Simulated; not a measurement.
Series CuX(PH3): PBE-D4/def2-TZVP single points on relaxed structures, gas phase. Binding counts from free atoms in the multiplicity of their measured ground term, without zero-point energy. Names give formal oxidation states. A dash marks a value that wasn't run or was left out as unsound. The structures are stationary points that may keep the symmetry of their start. Remarks come from the PBE and PBE0 runs and from stability tests at other levels; not every state was tested. HOMO above LUMO (over both spins in singlets and doublets, within one spin in higher multiplets; at PBE or PBE0), or a gap under 0.15 eV within one spin, warns that the state may not be the lowest or that an electron is smeared out.

```
                 species  atoms    state             geometry  HOMO (eV)  LUMO (eV)  gap (eV)  vertical IE (eV)  vertical triplet (eV)  binding per atom (eV)  point group (within 0.1 Å)                                                                                                            remarks
       Cu(PH3)F (CuPH3F)      6  singlet  r2SCAN-D4/def2-TZVP      -5.96      -1.65      4.30              9.74                   4.89                   2.80                         C3v                                                                                                                  –
     Cu(PH3)Cl (CuPH3Cl)      6  singlet     PBE-D4/def2-TZVP      -5.82      -1.79      4.03              9.23                   4.87                   2.67                         C3v                                                          gap within one spin near zero at PBE or PBE0 (+1 doublet)
     Cu(PH3)Br (CuPH3Br)      6  singlet    PBE0-D4/def2-TZVP      -5.64      -1.78      3.86              8.86                   4.77                   2.60                         C3v  gap within one spin near zero at PBE or PBE0 (+1 doublet), gap within one spin near zero at PBE or PBE0 (triplet)
        Cu(PH3)H (CuPH4)      6  singlet    PBE0-D4/def2-TZVP      -5.15      -1.50      3.65              8.57                   4.26                   2.41                         C3v                                                                                                                  –
    Cu(PH3)(OH) (CuPOH4)      7  singlet   B3LYP-D4/def2-TZVP      -4.84      -1.45      3.39              8.44                   4.29                   2.90                           –                                                                                                                  –
    Cu(PH3)(SH) (CuPH4S)      7  singlet     PBE-D4/def2-TZVP      -4.76      -1.74      3.03              7.93                   4.05                   2.70                           –                                                                                                                  –
   Cu(PH3)(CN) (CH3CuNP)      7  singlet      PBE-D4/def2-SVP      -6.36      -2.27      4.09              9.62                   4.56                   3.57                         C3v                                                                                                                  –
 Cu(PH3)(NCS) (CH3CuNPS)      8  singlet      PBE-D4/def2-SVP      -4.99      -2.16      2.83              7.89                   3.70                   3.61                         C3v                                                                                                                  –
   Cu(PH3)(NH2) (CuPNH5)      8  singlet     PBE-D4/def2-TZVP      -4.18      -1.38      2.80              7.49                   3.66                   2.86                           –                                                                                                                  –
 Cu(PH3)(SiH3) (CuSiPH6)      9  singlet    B3LYP-D4/def2-SVP      -5.29      -1.79      3.50              8.15                   3.77                   2.66                          C3                                                                                                                  –
      Cu(PH3)Me (CH6CuP)      9  singlet  r2SCAN-D4/def2-TZVP      -4.89      -1.36      3.53              8.05                   4.16                   3.08                           –                                                                                                                  –
Cu(PH3)(vinyl) (C2H6CuP)     10  singlet   r2SCAN-D4/def2-SVP      -4.99      -1.61      3.38              7.98                      –                   3.45                           –                                                                                                                  –
  Cu(PH3)(OMe) (CH6CuOP)     10  singlet     PBE0-D4/def2-SVP      -4.47      -1.55      2.92              7.69                   3.93                   3.27                           –                                                                                                                  –
  Cu(PH3)(SMe) (CH6CuPS)     10  singlet     PBE0-D4/def2-SVP      -4.30      -1.71      2.59              7.29                   3.45                   3.16                           –                                                                                                                  –
```

The gap (eV) runs from 2.59 (Cu(PH3)(SMe)) to 4.30 (Cu(PH3)F). The vertical IE (eV) runs from 7.29 (Cu(PH3)(SMe)) to 9.74 (Cu(PH3)F). The vertical triplet (eV) runs from 3.45 (Cu(PH3)(SMe)) to 4.89 (Cu(PH3)F).

Timing: 69 of the runs behind this (inputs of 6 to 10 atoms) needed 0.45 to 25 s of wall time each (median 3.8 s), on 2 to 4 threads of various AMD EPYC, Arm Neoverse and Intel Xeon processors. Of these: PBE0-D4/def2-TZVP single point (14 runs, 6 to 10 atoms), 0.7 to 6 s each on 2 to 4 threads; PBE-D4/def2-TZVP relaxation (3 runs, 6 to 8 atoms), 2.9 to 12 s each on 4 threads; PBE0-D4/def2-TZVP relaxation (2 runs, 6 atoms), 6 to 11 s each on 4 threads; B3LYP-D4/def2-TZVP relaxation (7 atoms), 9 s on 4 threads; r2SCAN-D4/def2-TZVP relaxation (2 runs, 6 to 9 atoms), 6.5 to 13 s each on 2 to 4 threads; r2SCAN-D4/def2-SVP relaxation (10 atoms), 20 s on 4 threads. Launch command of the longest: `dft run in.yaml --threads 4 --pin off --events-out ev --progress --plain --max-ram 3916MiB`. The times give a sense of scale, and aren't a controlled comparison. The hosts were shared, and the program was a development build.
